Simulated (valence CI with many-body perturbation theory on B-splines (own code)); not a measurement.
Values are calculated unless marked as measured or tabulated.
# Level structure of Lr⁵²⁺

Level of theory: valence CI with perturbative core correlation (CI+MBPT): five valence electrons over a frozen Dirac-Fock core [Kr] 4d10, radial functions for each j: 7 s, 7 p, 7 d, 7 f, 4 g, 2 h, with the one-electron correlation potential Σ1 (screened to all orders), the two-electron term Σ2, the three-electron term Σ3, Breit, model QED; selected single and double excitations, second order for the rest, scaled by the run's own slope (own B-spline code, finite nucleus).

The last digits are not significant, and no measured levels were compared; by estimate large intervals hold to a few tenths of a per cent, small ones and those within an open d or f shell to about a per cent. Among the levels kept, up to 910 cm⁻¹ of a level comes from second order outside the variational space, and about a tenth of that is noise between levels of different J, which matters for small intervals. Only levels of the ground parity were solved; by the run's estimate the other parity begins above the list, which can be wrong where configurations are misplaced.

Levels 91 to 135 of 193, with energies above the lowest level, (4f5/2^5) J=5/2. "Leading %" is the weight of the configuration and term that name the level; weights of strongly mixed levels are sums over their largest components and can fall short. In the jj column 3d3/2^4 stands for four electrons in 3d with j = 3/2.

| No. | Configuration | Term | J | E (cm⁻¹) | Leading % | g | Second component | Leading jj |
| --- | --- | --- | --- | --- | --- | --- | --- | --- |
| 91 | 4f5 | 2H° | 11/2 | 697120 | 38 | 1.037 | 23 % 4f5 4I° | 4f5/2^2 4f7/2^3 (94 %) |
| 92 | 4f5 | 2O° | 23/2 | 698270 | 100 | 1.035 |  | 4f5/2^2 4f7/2^3 (100 %) |
| 93 | 4f5 | 2D° | 3/2 | 700450 | 29 | 1.397 | 23 % 4f5 6P° | 4f5/2^2 4f7/2^3 (92 %) |
| 94 | 4f5 | 2L° | 15/2 | 702060 | 41 | 1.048 | 38 % 4f5 4I° | 4f5/2^2 4f7/2^3 (97 %) |
| 95 | 4f5 | 4F° | 5/2 | 702530 | 26 | 1.089 | 16 % 4f5 4G° | 4f5/2^2 4f7/2^3 (90 %) |
| 96 | 4f5 | 4I° | 13/2 | 713220 | 52 | 1.071 | 21 % 4f5 2I° | 4f5/2^2 4f7/2^3 (95 %) |
| 97 | 4f5 | 2G° | 9/2 | 713460 | 30 | 1.063 | 27 % 4f5 2H° | 4f5/2^2 4f7/2^3 (78 %) |
| 98 | 4f5 | 2F° | 7/2 | 716670 | 40 | 1.075 | 22 % 4f5 4F° | 4f5/2^2 4f7/2^3 (94 %) |
| 99 | 4f5 | 4G° | 5/2 | 718970 | 22 | 1.083 | 19 % 4f5 2D° | 4f5/2^2 4f7/2^3 (87 %) |
| 100 | 4f5 | 2P° | 3/2 | 727570 | 33 | 1.030 | 31 % 4f5 4F° | 4f5/2^2 4f7/2^3 (88 %) |
| 101 | 4f5 | 2L° | 17/2 | 728130 | 87 | 1.047 | 5 % 4f5 4L° | 4f5/2^2 4f7/2^3 (96 %) |
| 102 | 4f5 | 2H° | 11/2 | 728670 | 37 | 1.032 | 26 % 4f5 2I° | 4f5/2^2 4f7/2^3 (92 %) |
| 103 | 4f5 | 4I° | 9/2 | 729200 | 36 | 0.970 | 18 % 4f5 4G° | 4f5/2^2 4f7/2^3 (83 %) |
| 104 | 4f5 | 2G° | 7/2 | 730860 | 44 | 1.011 | 22 % 4f5 2F° | 4f5/2^2 4f7/2^3 (83 %) |
| 105 | 4f5 | 4H° | 13/2 | 732800 | 40 | 1.089 | 26 % 4f5 4K° | 4f5/2^2 4f7/2^3 (95 %) |
| 106 | 4f5 | 2I° | 11/2 | 734900 | 44 | 1.020 | 16 % 4f5 2H° | 4f5/2^2 4f7/2^3 (96 %) |
| 107 | 4f5 | 2D° | 3/2 | 739990 | 43 | 0.894 | 22 % 4f5 4F° | 4f5/2^3 4f7/2^2 (58 %) |
| 108 | 4f5 | 2F° | 5/2 | 743260 | 33 | 1.046 | 28 % 4f5 2D° | 4f5/2^2 4f7/2^3 (71 %) |
| 109 | 4f5 | 2K° | 15/2 | 747760 | 54 | 1.067 | 27 % 4f5 4K° | 4f5/2^2 4f7/2^3 (94 %) |
| 110 | 4f5 | 2H° | 9/2 | 749670 | 27 | 1.031 | 24 % 4f5 4G° | 4f5/2^2 4f7/2^3 (90 %) |
| 111 | 4f5 | 4G° | 7/2 | 757970 | 35 | 1.167 | 32 % 4f5 4D° | 4f5/2^2 4f7/2^3 (93 %) |
| 112 | 4f5 | 2K° | 13/2 | 765840 | 31 | 1.036 | 23 % 4f5 2I° | 4f5/2^2 4f7/2^3 (95 %) |
| 113 | 4f5 | 4H° | 7/2 | 767970 | 27 | 1.130 | 21 % 4f5 2F° | 4f5/2^2 4f7/2^3 (88 %) |
| 114 | 4f5 | 2I° | 11/2 | 768640 | 42 | 1.047 | 20 % 4f5 4G° | 4f5/2^2 4f7/2^3 (90 %) |
| 115 | 4f5 | 2M° | 17/2 | 770970 | 51 | 1.044 | 43 % 4f5 4K° | 4f5/2^2 4f7/2^3 (96 %) |
| 116 | 4f5 | 2F° | 5/2 | 774190 | 57 | 0.945 | 15 % 4f5 2D° | 4f5/2^2 4f7/2^3 (62 %) |
| 117 | 4f5 | 2H° | 9/2 | 774660 | 46 | 1.003 | 20 % 4f5 4G° | 4f5/2^2 4f7/2^3 (86 %) |
| 118 | 4f5 | 2I° | 13/2 | 781490 | 44 | 1.042 | 35 % 4f5 2K° | 4f5/2^2 4f7/2^3 (94 %) |
| 119 | 4f5 | 2P° | 1/2 | 781690 | 60 | 1.066 | 26 % 4f5 4P° | 4f5/2^2 4f7/2^3 (97 %) |
| 120 | 4f5 | 2M° | 19/2 | 789990 | 95 | 1.041 |  | 4f5/2^2 4f7/2^3 (98 %) |
| 121 | 4f5 | 2F° | 5/2 | 791950 | 50 | 1.024 | 12 % 4f5 4G° | 4f5/2^2 4f7/2^3 (74 %) |
| 122 | 4f5 | 2K° | 15/2 | 792960 | 72 | 1.064 | 21 % 4f5 4K° | 4f5/2^2 4f7/2^3 (92 %) |
| 123 | 4f5 | 4H° | 11/2 | 802880 | 39 | 1.071 | 35 % 4f5 2H° | 4f5/2^2 4f7/2^3 (95 %) |
| 124 | 4f5 | 4F° | 9/2 | 803250 | 38 | 1.125 | 28 % 4f5 4H° | 4f5/2^2 4f7/2^3 (95 %) |
| 125 | 4f5 | 4F° | 3/2 | 803970 | 50 | 0.858 | 33 % 4f5 4D° | 4f5/2^2 4f7/2^3 (97 %) |
| 126 | 4f5 | 2H° | 9/2 | 813840 | 41 | 1.052 | 25 % 4f5 4F° | 4f5/2^2 4f7/2^3 (83 %) |
| 127 | 4f5 | 4D° | 1/2 | 819920 | 44 | 0.631 | 41 % 4f5 2P° | 4f5/2^2 4f7/2^3 (83 %) |
| 128 | 4f5 | 4I° | 15/2 | 827250 | 35 | 1.090 | 35 % 4f5 2L° | 4f5/2^2 4f7/2^3 (57 %) |
| 129 | 4f5 | 4I° | 11/2 | 828190 | 45 | 1.015 | 24 % 4f5 2H° | 4f5/2^2 4f7/2^3 (92 %) |
| 130 | 4f5 | 2F° | 7/2 | 828480 | 46 | 1.046 | 32 % 4f5 2G° | 4f5/2^2 4f7/2^3 (84 %) |
| 131 | 4f5 | 4D° | 5/2 | 829430 | 32 | 1.158 | 21 % 4f5 4F° | 4f5/2^2 4f7/2^3 (79 %) |
| 132 | 4f5 | 2D° | 3/2 | 830240 | 58 | 1.048 | 14 % 4f5 2P° | 4f5/2^2 4f7/2^3 (75 %) |
| 133 | 4f5 | 2K° | 13/2 | 834590 | 40 | 1.033 | 32 % 4f5 2I° | 4f5/2^2 4f7/2^3 (80 %) |
| 134 | 4f5 | 2G° | 7/2 | 849240 | 43 | 0.983 | 18 % 4f5 4F° | 4f5/2^2 4f7/2^3 (95 %) |
| 135 | 4f5 | 4F° | 3/2 | 852310 | 44 | 0.982 | 18 % 4f5 4D° | 4f5/2^2 4f7/2^3 (94 %) |

Where two levels of one J and parity lie close, their mixing, g and order are uncertain.

Timing: the run behind this took 5.5 min on one thread of Intel Xeon at 2.3 GHz. The host was shared, so the time is rough.
